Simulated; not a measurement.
Computed with an electronic-structure code on PBE0-D4/def2-TZVP structures; ΔE is electronic, products minus reactants. CBS: MP2 limit from def2 TZ/QZ plus the TZ coupled-cluster correction, frozen cores. This one scheme is used for every species. Functionals use def2-TZVPP. Elements past krypton have def2 core potentials. For Sn outer-core shells are correlated without core-valence functions, which leaves a few kJ/mol of doubt a bond.

Consider the hydrogenolysis of a C–Sn bond: `C=C=[C](F)[SnH3]` + H₂ → `C=C=CF` + `[SnH4]`.

CCSD(T)/CBS gives -6.4 kcal/mol.

Task: Another level gave -9.9 kcal/mol. Which?
A. PBE0/def2-TZVPP
B. CCSD(T)/def2-TZVPP
C. MP2/def2-TZVPP
D. HF/def2-TZVPP

Result: A. PBE0 -9.9, CCSD(T)/def2-TZVPP -7.8, HF/def2-TZVPP -14.6, MP2/def2-TZVPP -5.4 kcal/mol.

Largest T1 diagnostic among the species: 0.014.

In def2-TZVPP, CCSD(T) changes the Hartree–Fock value by +6.9 kcal/mol (the triples alone add +1.6 kcal/mol) and MP2 changes it by +9.3 kcal/mol. From PBE to PBE0 (25 % exact exchange), in def2-TZVPP and without D4, ΔE moves by −1.5 kcal/mol.

CCSD(T)/CBS has its own doubt, a few kJ/mol and more with outer-core shells, so smaller differences from it don't rank the levels.

Wall-clock times of runs on species here (2 to 10 atoms): PBE0-D4/def2-TZVPP single point (4 runs), 0.05 to 1.9 s each on 2 to 4 threads; PBE0-D4/def2-TZVP vibrational analysis (3 runs), 0.15 to 62 s each on 2 threads. They ran on various AMD EPYC and Arm Neoverse processors (where recorded). Some hosts were shared, and the program was a development build.
